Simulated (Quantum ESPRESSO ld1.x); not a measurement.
Results of a calculation; reference values are marked as such.
Species: Am24+. Configuration: [Xe] 4f14 5d3. Level of theory: scalar-relativistic Kohn-Sham, LDA (Slater exchange, VWN5 correlation), spin-polarised, spherical densities, point nucleus; open shells are filled with parallel spins first (ld1.x of Quantum ESPRESSO 7.5).

Normalised radial functions P(r) = r R(r), r in bohr:

r	4f down
0.0007881	0.0000
0.0008957	0.0000
0.001026	0.0000
0.001176	0.0000
0.001336	0.0000
0.001531	0.0000
0.00174	0.0000
0.001993	0.0000
0.002266	0.0000
0.002596	0.0000
0.002974	0.0000
0.00338	0.0000
0.003872	0.0000
0.004401	0.0000
0.005042	0.0000
0.005777	0.0001
0.006566	0.0001
0.007522	0.0002
0.00855	0.0003
0.009795	0.0004
0.01122	0.0007
0.01275	0.0011
0.01461	0.0018
0.01661	0.0028
0.01903	0.0045
0.02163	0.0071
0.02478	0.0112
0.02839	0.0176
0.03226	0.0267
0.03696	0.0411
0.04201	0.0610
0.04813	0.0915
0.05514	0.1353
0.06267	0.1923
0.0718	0.2741
0.0816	0.3752
0.09349	0.5116
0.1063	0.6687
0.1217	0.8641
0.1395	1.0814
0.1585	1.2936
0.1816	1.5080
0.2064	1.6774
0.2365	1.7983
0.2709	1.8371
0.3079	1.7880
0.3528	1.6461
0.401	1.4418
0.4594	1.1749
0.5263	0.8902
0.5982	0.6363
0.6853	0.4073
0.7789	0.2434
0.8924	0.1254
1.014	0.0594
1.162	0.0230
1.331	0.0075
1.513	0.0021
1.733	0.0004
1.97	0.0001
2.257	0.0000

4f down: eigenvalue -1013.9 eV, 0 radial nodes, <r> = 0.328 bohr, 90 % of the charge inside 0.503 bohr.

Run time: the run behind this took 0.98 s of wall time on one thread (processor not recorded).
